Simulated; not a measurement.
Abstraction of Cl: C4H9Cl + AlF2 → C4H9 + AlClF2

Species: C4H9Cl `CCC(C)Cl`, singlet; AlF2 `[F][Al][F]`, doublet; C4H9 (2-butyl radical) `C[CH]CC`, doublet; AlClF2 `[F][Al]([F])[Cl]`, singlet. A radical takes Cl: the energy is the difference in strength between the C–Cl bond broken and the Al–Cl bond made.

Shapes, held fixed at every level: PBE0-D4/def2-TZVP. Flexible molecules stand in one conformer, not always the lowest. Programs: an electronic-structure code. The zero-point and thermal change to 298 K, harmonic and unscaled (PBE0-D4/def2-TZVP), is -7.9 kJ/mol.

```json
{"level": "MP2/def2-SVP", "kind": "perturbation theory", "ΔH(298 K) (kJ/mol)": "-128.4", "less CCSD(T)/CBS estimate": "+2.1", "core time (sum over the molecules)": "–"}
{"level": "PBE-D4/def2-TZVPP", "kind": "GGA", "ΔH(298 K) (kJ/mol)": "-115.0", "less CCSD(T)/CBS estimate": "+15.5", "core time (sum over the molecules)": "33 s"}
{"level": "r2SCAN-D4/def2-TZVPP", "kind": "meta-GGA", "ΔH(298 K) (kJ/mol)": "-141.7", "less CCSD(T)/CBS estimate": "-11.2", "core time (sum over the molecules)": "54 s"}
{"level": "wB97M-V/def2-TZVPP", "kind": "range-separated hybrid", "ΔH(298 K) (kJ/mol)": "-135.6", "less CCSD(T)/CBS estimate": "-5.1", "core time (sum over the molecules)": "2 min"}
{"level": "CCSD(T)/def2-SVP", "kind": "coupled cluster or CI", "ΔH(298 K) (kJ/mol)": "-138.3", "less CCSD(T)/CBS estimate": "-7.8", "core time (sum over the molecules)": "91 s"}
{"level": "CCSD(T)/def2-TZVPP", "kind": "coupled cluster or CI", "ΔH(298 K) (kJ/mol)": "-130.5", "less CCSD(T)/CBS estimate": "0.0", "core time (sum over the molecules)": "1.9 h"}
{"level": "CCSD/def2-TZVPP", "kind": "coupled cluster or CI", "ΔH(298 K) (kJ/mol)": "-139.1", "less CCSD(T)/CBS estimate": "-8.6", "core time (sum over the molecules)": "–"}
{"level": "CCSD(T)/CBS estimate", "kind": "coupled cluster or CI", "ΔH(298 K) (kJ/mol)": "-130.5", "less CCSD(T)/CBS estimate": "0.0", "core time (sum over the molecules)": "2 h"}
```

The highest level, CCSD(T)/CBS estimate, gives ΔH(298 K) = -130.5 kJ/mol; the levels span -141.7 to -115.0. The column of differences is taken from that level and isn't an error. No measured value is set beside it here. Open shells run unrestricted. The CBS estimate extrapolates MP2 from def2-TZVPP and def2-QZVPP and adds CCSD(T) − MP2 in the triple-zeta set, cores frozen. Core time is wall time times threads, on shared x86 and Arm servers, and rough.

Wall time of the runs with 3 to 14 atoms in the input, where recorded: PBE-D4/def2-TZVPP single point (4 runs), 0.85 to 3.9 s each; r2SCAN-D4/def2-TZVPP single point (4 runs), 2 to 6.5 s each; CCSD(T)/def2-SVP single point (4 runs), 0.45 to 15 s each; wB97M-V/def2-TZVPP single point (4 runs), 3.3 to 15 s each; PBE0-D4/def2-TZVP vibrational analysis (4 runs), 5.5 s to 3.1 min each; CCSD(T)/def2-TZVPP single point (4 runs), 4 s to 24 min each. They ran on 2 to 4 threads of Arm Neoverse V1 or Arm Neoverse V2 (where recorded). Launch command of the longest: `dft run in.yaml --threads 4 --pin off --events-out ev --progress --plain --max-ram 10444MiB`. This isn't a like-for-like benchmark. Some hosts were shared, and the program was a development build.
